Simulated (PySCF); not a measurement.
## Computed spin Hamiltonian

Species: C₈H₆F (doublet state).
Geometry (GFN2-xTB, Å), atoms numbered from 1 in this order:
```xyz
15
C8H6F angstrom
F     -1.063    0.981   -2.519
C     -0.226    0.705   -1.518
C      0.966    0.152   -1.532
C      1.518   -0.030   -0.208
C      0.700   -0.792    0.867
C     -0.619   -1.333    0.546
C     -1.436   -0.371    0.096
C     -0.694    0.918   -0.059
C      0.600    0.707    0.740
H      2.588   -0.043   -0.072
H      1.293   -1.271    1.632
H     -0.871   -2.369    0.678
H     -2.443   -0.497   -0.258
H     -1.243    1.843    0.095
H      0.926    1.409    1.490
```

The hyperfine couplings belong to this conformer and change with its torsions.

As a line formula: `FC1=[C][C@@H]2[C@@H]3C=C[C@H]1[C@H]23` [radical].

Computed, not measured: PySCF 2.14.0, UKS B3LYP, pcH-1 on C F H, non-relativistic, mean-field spin-orbit, GIAO. The structure is a single GFN2-xTB conformer in the gas phase; no vibrational or solvent corrections. Couplings are sensitive to structure, and on GFN2-xTB geometries they can be far from those on DFT ones. Stability of the SCF solution: not tested.

```
g1, g2, g3 : 2.00197, 2.00204, 2.00258
g_iso      : 2.00220
Form of g  : close to axial: the two nearest values differ by 12 % of g3 − g1
⟨S²⟩       : 0.7581 (exact 0.7500)
```

Hyperfine couplings atom by atom, in MHz; T1 to T3 are the principal values of the dipolar part; ρ(0) is the spin density at the nucleus:

| atom | isotope | a_iso | T1 | T2 | T3 | Mulliken spin population | ρ(0) (bohr⁻³) |
| --- | --- | --- | --- | --- | --- | --- | --- |
| F1 | 19F | 26.0 | -46.3 | -4.0 | 50.3 | 0.00 | 0.0062 |
| C2 | 13C | -6.0 | -21.0 | -3.8 | 24.8 | -0.08 | -0.0053 |
| C3 | 13C | 390.9 | -73.8 | -57.0 | 130.8 | 0.94 | 0.3477 |
| C4 | 13C | 22.0 | -7.6 | -4.2 | 11.8 | -0.04 | 0.0195 |
| C5 | 13C | -1.7 | -1.2 | -1.0 | 2.2 | 0.00 | -0.0015 |
| C6 | 13C | 4.6 | -3.8 | -2.6 | 6.4 | 0.04 | 0.0041 |
| C7 | 13C | -7.3 | -1.5 | 0.4 | 1.2 | -0.02 | -0.0065 |
| C8 | 13C | 35.3 | -6.3 | -5.4 | 11.7 | 0.06 | 0.0314 |
| C9 | 13C | 34.9 | -9.2 | -8.7 | 17.9 | 0.09 | 0.0310 |
| H10 | 1H | 19.2 | -6.2 | -5.0 | 11.2 | 0.01 | 0.0043 |
| H11 | 1H | -0.1 | -1.7 | -1.2 | 2.9 | 0.00 | 0.0000 |
| H12 | 1H | -1.0 | -2.6 | -0.9 | 3.5 | 0.00 | -0.0002 |
| H13 | 1H | 0.5 | -1.3 | -0.8 | 2.0 | 0.00 | 0.0001 |
| H14 | 1H | 7.6 | -3.7 | -1.2 | 4.9 | 0.00 | 0.0017 |
| H15 | 1H | -1.9 | -5.3 | -1.4 | 6.7 | 0.00 | -0.0004 |

Largest spin populations (Mulliken): C3 (+0.94), C9 (+0.09) and C2 (-0.08). C3 is the only atom above +0.15. The positive populations add up to 1.14 and the negative ones to -0.14, together 2S = 1.

Under fast tumbling the dipolar parts average out, and these isotropic splittings remain: 1 × 19F (F1, I = 1/2, 2 lines) with 0.93 mT, 1 × 1H (H10, I = 1/2, 2 lines) with 0.68 mT, 1 × 1H (H14, I = 1/2, 2 lines) with 0.27 mT, 1 × 1H (H15, I = 1/2, 2 lines) with 0.07 mT and 1 × 1H (H12, I = 1/2, 2 lines) with 0.03 mT.

The 13C coupling of C3 (390.9 MHz) shows only in satellite lines or after enrichment, since that isotope makes up about 1.07 % of natural carbon.

β density exceeds α density at some nuclei, such as C7 (-0.0065), C2 (-0.0053) and C5 (-0.0015), spin density in bohr⁻³. In a single determinant that takes different orbitals for the two spins, that is spin polarisation.

Hardware: an Arm Neoverse V2 with one thread, no GPU, shared host with 96 logical CPUs at a one-minute load of 64. Cost: 85 s wall (with the writing of density and orbital grids), 0.98 GiB resident at most.
